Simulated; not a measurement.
Results of a calculation; reference values are marked as such.
Q: These are the eigenvalues of the occupied orbitals of an atom or ion with whole-number occupations (hartree). Level of theory: scalar-relativistic Kohn-Sham, SCAN, spin-unpolarised, spherical densities, finite nucleus; meta-GGA in the generalised Kohn-Sham scheme; Fermi nuclear charge, rms radius of each element as measured or else 0.836 A^(1/3) + 0.57 fm (a radial shooting solver on a logarithmic mesh with Libxc functionals).

| orbital | eigenvalue |
|---|---|
| 1s | -3429.599 |
| 2s | -620.3001 |
| 2p | -529.1512 |
| 3s | -151.1981 |
| 3p | -125.1136 |
| 3d | -99.22189 |
| 4s | -35.56170 |
| 4p | -26.97962 |
| 4d | -17.24618 |
| 4f | -6.60425 |
| 5s | -6.60146 |
| 5p | -4.16444 |
| 5d | -1.42084 |
| 6s | -0.78825 |
| 6p | -0.34184 |
| 6d | -0.02254 |

Which element is it, and in what charge state? The configuration may be excited.

A: Z = 84, polonium, charge 0: Po in [Hg] 6p3 6d1. The list shows which subshells hold electrons but not how many an open one holds; the 1s level, -3429.6 hartree, gives Z - s = 82.8 by -(Z - s)^2/2, which with screening and relativity narrows Z to a few neighbours, and the depths of the outer levels then fix element, charge and occupations together.

The run behind this needed 0.15 s on one thread (processor not recorded).
